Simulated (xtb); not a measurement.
Here is a job for xtb.
```
$ xtb mol.xyz --gfn 2 --chrg 1 --uhf 0 --json

# file mol.xyz
14

C      1.90256653     0.13273951     0.22931323
C      0.49582885     0.33006446    -0.30342228
O     -0.31372959     1.12733899     0.57664253
C     -0.28997026    -0.99773531    -0.37170092
O     -1.68739764    -0.60981735    -0.24032343
H      2.44780409     1.07243547     0.22405553
H      1.87290621    -0.24272709     1.24880984
H      2.43889837    -0.57506465    -0.39490858
H      0.52050449     0.79741032    -1.29492390
H     -0.08468147     2.06137258     0.51216333
H     -0.15407281    -1.50754515    -1.32500202
H      0.00636017    -1.65370747     0.44833871
H     -1.50165895     0.33613819     0.23410841
H     -2.18759284    -1.21889740     0.33166565
```

Problem. What does this run give for the HOMO-LUMO gap, partial charges in atom order?

Solution. 
The HOMO-LUMO gap comes out as 9.16 eV and the partial charges in atom order comes out as C1 -0.14, C2 0.09, O3 -0.42, C4 0.02, O5 -0.26, H6 0.09, H7 0.08, H8 0.08, H9 0.07, H10 0.34, H11 0.13, H12 0.11, H13 0.43, H14 0.39.
